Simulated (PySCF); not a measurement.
Precursor series Mo F-CH3. Isolated molecules, 0 K electronic values unless said otherwise. One relaxed conformer stands for each flexible species; it need not be the lowest.

Level of theory: PBE-D3(BJ)/def2-TZVP // BP86-D3(BJ)/def2-SVP in PySCF. 

| species | HOMO–LUMO gap (eV) | charge on the central atom (Mulliken) (e) | coordination number | mean distance from the central atom to its bonded neighbours (Å) |
|---|---|---|---|---|
| 0 of 6 F replaced by CH3 ([Mo(F)6]) | 4.33 | 1.81 | 6 | 1.843 |
| 1 of 6 F replaced by CH3 ([Mo(F)5(CH3)]) | 2.52 | (withheld) | 6 | 1.905 |
| 2 of 6 F replaced by CH3 ([Mo(F)4(CH3)2]) | 2.33 | 1.33 | (withheld) | (withheld) |
| 3 of 6 F replaced by CH3 ([Mo(F)3(CH3)3]) | 2.79 | 1.23 | 6 | 2.015 |
| 5 of 6 F replaced by CH3 | 2.77 | 0.97 | (withheld) | (withheld) |
| 6 of 6 F replaced by CH3 ([Mo(CH3)6]) | 2.81 | (withheld) | 6 | 2.159 |

Problem. What belongs in the gaps?

Solution. 
- 1 of 6 F replaced by CH3 ([Mo(F)5(CH3)]), charge on the central atom (Mulliken) (e): 1.52
- 2 of 6 F replaced by CH3 ([Mo(F)4(CH3)2]), coordination number: 6
- 2 of 6 F replaced by CH3 ([Mo(F)4(CH3)2]), mean distance from the central atom to its bonded neighbours (Å): 1.963
- 5 of 6 F replaced by CH3, coordination number: 6
- 5 of 6 F replaced by CH3, mean distance from the central atom to its bonded neighbours (Å): 2.112
- 6 of 6 F replaced by CH3 ([Mo(CH3)6]), charge on the central atom (Mulliken) (e): 0.88
